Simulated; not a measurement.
**A barrier at the coupled-cluster level**

Start structure (CH7NZn, closed shell), relaxed at PBE0-D4/def2-TZVP:

```json
{"atom": "Zn1", "x (Å)": "-0.1790", "y (Å)": "0.6877", "z (Å)": "-0.8609"}
{"atom": "H2", "x (Å)": "-0.6466", "y (Å)": "0.6482", "z (Å)": "-2.3570"}
{"atom": "C3", "x (Å)": "0.4508", "y (Å)": "1.3998", "z (Å)": "0.8640"}
{"atom": "H4", "x (Å)": "-1.1820", "y (Å)": "-1.9511", "z (Å)": "-0.7530"}
{"atom": "N5", "x (Å)": "-0.3250", "y (Å)": "-1.5663", "z (Å)": "-0.3738"}
{"atom": "H6", "x (Å)": "0.6065", "y (Å)": "2.4810", "z (Å)": "0.8485"}
{"atom": "H7", "x (Å)": "-0.2689", "y (Å)": "1.1848", "z (Å)": "1.6616"}
{"atom": "H8", "x (Å)": "1.4002", "y (Å)": "0.9364", "z (Å)": "1.1543"}
{"atom": "H9", "x (Å)": "0.4445", "y (Å)": "-2.0654", "z (Å)": "-0.8050"}
{"atom": "H10", "x (Å)": "-0.3004", "y (Å)": "-1.7552", "z (Å)": "0.6212"}
```

The step: CH₄Zn ([CH3][ZnH]) + NH₃ → CH₅NZn ([CH3][Zn][NH2]) + H₂; bonds formed: H2–H4; dative contacts that become bonds: Zn1–N5; bonds broken: Zn1–H2, H4–N5. Program: an electronic-structure code. Basis: def2-TZVPP and def2-QZVPP. Cores are frozen in the correlated methods. The 3s and 3p shells of Cu and Zn are frozen; filled d shells are correlated. Extrapolation: Hartree–Fock as exp(−7.88 √X), correlation as X^−2.97. Energies below are by CCSD(T) at an estimated basis limit (MP2 extrapolated from triple and quadruple zeta, plus CCSD(T) − MP2 in triple zeta).

(1) What are the electronic barrier and the energy of the step, from the start structure to the end structure? (Judge from chemistry; the value comes from the calculation.)

No T1 diagnostic of these runs exceeds 0.014.

Answers

(1) The calculation gives: Barrier 36.13 kcal/mol; step energy 8.45 kcal/mol (uphill); reverse barrier, their difference, 27.68 kcal/mol. Barrier and step energy count from the start structure, the reverse barrier from the end structure.

The saddle point: One imaginary mode of 1350i cm⁻¹.
| pair | start (Å) | saddle (Å) | end (Å) |
| --- | --- | --- | --- |
| Zn1–N5 | 2.31 | 1.99 | 1.83 |
| H2–H4 | 3.10 | 1.01 | 0.75 |
| Zn1–H2 | 1.57 | 1.95 | 4.49 |
| H4–N5 | 1.01 | 1.37 | 2.61 |

Zero-point energy (harmonic, PBE0-D4): ZPE is 49.14 kcal/mol at the start and 45.67 kcal/mol at the saddle, so the barrier goes from 36.13 to 32.65 kcal/mol.

The step is the kind of exchange with an N–H group that builds nitride films in atomic layer and chemical vapour deposition.

Labels in which every atom is bracketed show which atoms are joined, not bond orders.

For scale, one of the runs: CCSD(T)/def2-TZVPP, 224 basis functions, launched by `dft run in.yaml --threads 4 --pin off --events-out ev --progress --plain --max-ram 9574MiB`. The run took 69 s on 4 CPU threads of an Arm Neoverse V2 (shared host), with 3.6 GiB of host memory at its peak.
